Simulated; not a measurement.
`C[CH2][Mg][Br]` + `[OH][InH2]` → `CC[O][InH2]` + `[MgH][Br]`  (substitution at a C–Mg bond)

Program: an electronic-structure code. Geometries: PBE0-D4/def2-TZVP. ΔE: electronic, gas phase. CCSD(T)/CBS is the MP2 limit (def2-TZVPP, def2-QZVPP) plus CCSD(T) − MP2 in def2-TZVPP, frozen cores. DFT in def2-TZVPP. B3LYP here is the variant with VWN-RPA as its local correlation; programs differ in this. HSE06 is defined as in plane-wave codes. Elements past krypton have def2 core potentials. For Br, In, Mg outer-core shells are correlated without core-valence functions, which leaves a few kJ/mol of doubt a bond. Scalar relativity is left out up to krypton. Each species was taken in one conformer, which may not be the lowest.

```tsv
level	ΔE (kJ/mol)	difference from CCSD(T)/CBS
revPBE-D4	53.2	-10.9
B3LYP-D4	52.0	-12.1
r2SCAN0-D4	54.4	-9.7
HSE06-D4	56.0	-8.1
BHLYP-D4	47.6	-16.5
revPBE	66.0	1.9
BLYP	62.1	-2.0
B3LYP	59.2	-4.9
HSE06	59.6	-4.5
BHLYP	53.3	-10.8
CCSD/def2-SVP	37.2	-26.9
HF/def2-TZVPP	42.5	-21.6
MP2/def2-TZVPP	67.3	3.2
CCSD(T)/def2-TZVPP	57.9	-6.2
HF/def2-QZVPP	42.3	-21.8
SCS-MP2/def2-QZVPP	64.9	0.8
CCSD(T)/CBS	64.1	0
```

Largest T1 diagnostic among the species: 0.017.

At CCSD(T), def2-SVP lies −27.1 kJ/mol from the extrapolated value and def2-TZVPP −6.2 kJ/mol. In def2-TZVPP, CCSD(T) changes the Hartree–Fock value by +15.5 kJ/mol (the triples alone add +0.7 kJ/mol) and MP2 changes it by +24.9 kJ/mol.

CCSD(T)/CBS has its own doubt, a few kJ/mol and more with outer-core shells, so smaller differences from it don't rank the levels.

Wall times of runs on species here (3 to 11 atoms): revPBE-D4/def2-TZVPP single point (4 runs), 0.55 to 2.8 s each; PBE0-D4/def2-TZVP vibrational analysis (4 runs), 14 s to 5.3 min each. They ran on 2 to 4 threads of AMD EPYC 7R13 or Intel Xeon Platinum 8175M (where recorded). Some hosts were shared, and the program was a development build.
